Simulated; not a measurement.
The numbers below are computed, except where a source is named.
Np57+, configuration [Kr] (the NIST ground configuration). Code: a radial shooting solver on a logarithmic mesh with Libxc functionals. Model: Dirac Kohn-Sham, PBE, spin-unpolarised, spherical densities, point nucleus.

Unscreened Slater integrals over Kohn-Sham orbitals (cm^-1). Large and small components are both included. Empty in this configuration: 4d3/2.

F0(4p3/2,4p3/2): 642290
F2(4p3/2,4p3/2): 330530
F0(4p3/2,4p1/2): 668740
G2(4p3/2,4p1/2): 324360
F0(4p3/2,4s1/2): 663120
G1(4p3/2,4s1/2): 433540
F0(4p3/2,3d5/2): 813700
F2(4p3/2,3d5/2): 238490
G1(4p3/2,3d5/2): 75778
G3(4p3/2,3d5/2): 77443
F0(4p3/2,4d3/2): 655950
F2(4p3/2,4d3/2): 329900
G1(4p3/2,4d3/2): 393390
G3(4p3/2,4d3/2): 255500
F0(4p1/2,4p1/2): 701000
F0(4p1/2,4s1/2): 693790
G1(4p1/2,4s1/2): 456830
F0(4p1/2,3d5/2): 872820
G3(4p1/2,3d5/2): 88825
F0(4p1/2,4d3/2): 685760
G1(4p1/2,4d3/2): 436880
F0(4s1/2,4s1/2): 687540
F0(4s1/2,3d5/2): 856050
G2(4s1/2,3d5/2): 84603
F0(4s1/2,4d3/2): 679390
G2(4s1/2,4d3/2): 332420
F0(3d5/2,3d5/2): 1467500
F2(3d5/2,3d5/2): 755050
F4(3d5/2,3d5/2): 487540
F0(3d5/2,4d3/2): 854180
F2(3d5/2,4d3/2): 266470
G2(3d5/2,4d3/2): 103370
G4(3d5/2,4d3/2): 82873
F0(4d3/2,4d3/2): 673870
F2(4d3/2,4d3/2): 339480

Run time: the calculation behind this took 0.11 s of wall time on one thread (processor not recorded).
